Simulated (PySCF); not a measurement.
The aim was a calculation of H₄FGaS (SMILES S.[F][GaH2]), singlet, geometry from GFN2-xTB (such geometries of metal compounds can be far from the true shape) with PySCF with B3LYP/6-31G, IEF-PCM(water).

Input for PySCF:
```python
from pyscf import gto, scf, dft, solvent

mol = gto.Mole()
mol.atom = '''
    Ga    0.75569676    0.21859543   -0.21478146
    H     1.49712422    0.82449056    0.98621776
    H     1.31941423   -0.80137478   -1.21634701
    F    -0.44401290    1.29833361   -0.91752705
    S    -1.17259016   -1.09228400    0.88956923
    H    -1.71033748    0.08494089    1.21411731
    H    -1.77524216   -1.09297375   -0.30112725
'''
mol.basis = '6-31g'
mol.verbose = 4
mol.build()

mf = dft.RKS(mol)
mf.xc = 'b3lyp'
mf = mf.PCM()
mf.with_solvent.method = 'IEF-PCM'
mf.with_solvent.eps = 'water'
mf.kernel()
```

It wrote (shortened):

```
level_shift factor = 0
DIIS = <class 'pyscf.scf.diis.CDIIS'>
diis_start_cycle = 1
diis_space = 8
diis_damp = 0
SCF conv_tol = 1e-09
SCF conv_tol_grad = None
SCF max_cycles = 50
direct_scf = True
direct_scf_tol = 1e-13
XC library pyscf.dft.libxc version 7.1.2
    S. Lehtola, C. Steigemann, M. J. T. Oliveira, and M. A. L. Marques,  SoftwareX 7, 1–5 (2018)
XC functionals = b3lyp
    P. J. Stephens, F. J. Devlin, C. F. Chabalowski, and M. J. Frisch,  J. Phys. Chem. 98, 11623 (1994)
radial grids:
    Treutler-Ahlrichs [JCP 102, 346 (1995); DOI:10.1063/1.469408] (M4) radial grids

becke partition: Becke, JCP 88, 2547 (1988); DOI:10.1063/1.454033
pruning grids: <function nwchem_prune>
grids dens level: 3
symmetrized grids: False
atomic radii adjust function: <function treutler_atomic_radii_adjust>
small_rho_cutoff = 0
******** <class 'pyscf.solvent.pcm.PCM'> (In testing) ********

WARN: PCM is an experimental feature. It is still in testing.
Features and APIs may be changed in the future.

lebedev_order = 29 (302 grids per sphere)
eps = water
frozen = False
Set gradient conv threshold to 3.16228e-05
Initial guess from minao.
tot grids = 93280
Traceback (most recent call last):
  File "input.py", line 22, in <module>
  File "<string>", line 2, in kernel
  File "site-packages/pyscf/scf/hf.py", line 2099, in scf
  File "site-packages/pyscf/scf/hf.py", line 132, in kernel
  File "site-packages/pyscf/solvent/_attach_solvent.py", line 88, in get_veff
  File "site-packages/pyscf/solvent/ddcosmo.py", line 764, in kernel
  File "site-packages/pyscf/solvent/pcm.py", line 470, in _get_vind
  File "site-packages/pyscf/solvent/pcm.py", line 433, in build
TypeError: unsupported operand type(s) for -: 'str' and 'float'
```

Problem. What went wrong, and how is it mended?

Solution. Eps was given the solvent's name. The program stops before any SCF cycle: `TypeError: unsupported operand type(s) for -: 'str' and 'float'`. Mend: 78.3553.
```diff
 mf.with_solvent.method = 'IEF-PCM'
-mf.with_solvent.eps = 'water'
+mf.with_solvent.eps = 78.3553
 mf.kernel()
```
The mended run converges to -2424.98693 Eh.
